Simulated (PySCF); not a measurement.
Zero-point energy (kcal/mol) of eight silicon and germanium compounds: PBE-D3(BJ) beside PBE0-D3(BJ), computed with PySCF for isolated molecules in the bases named; differences from unrounded values. The eight are the first of their class met in an unordered collection, after screening for sound electronic states; none was chosen by its value. Each level has its own optimised geometry.

| molecule | basis | PBE0-D3(BJ) | PBE-D3(BJ) | difference |
|---|---|---|---|---|
| ClH₆NSi₃, SMILES Cl[SiH]1[SiH2]N[SiH2]1 | def2-SVP | 38.90 | 37.45 | -1.45 |
| CH₅FO₂Si₂, SMILES F[Si@H]1OCO[SiH2]1 | def2-SVP | 42.44 | 40.71 | -1.73 |
| C3H7ClOSi, SMILES O=CCC[SiH2]Cl | def2-SVP | 59.36 | 57.25 | -2.11 |
| C₂H₇NSi, SMILES C1NC[SiH2]1 | def2-SVP | 55.14 | 53.15 | -1.99 |
| trifluorosilylmethanol (CH3F3OSi), SMILES OC[Si](F)(F)F | def2-SVP | 32.59 | 31.38 | -1.22 |
| CH7F2NSi2, SMILES N[Si@H](F)C[SiH2]F | def2-SVP | 54.15 | 52.41 | -1.75 |
| CH₈FNSi₂, SMILES [SiH3][C@@H](N)[SiH2]F | def2-SVP | 56.32 | 54.35 | -1.97 |
| C2H6FNOSi, SMILES C(/F)=C\O[SiH2]N | def2-SVP | 52.33 | 50.48 | -1.85 |

PBE-D3(BJ) lies below PBE0-D3(BJ) in 8 and above it in 0 of the eight; the mean signed difference is -1.76 and the largest -2.11 kcal/mol.
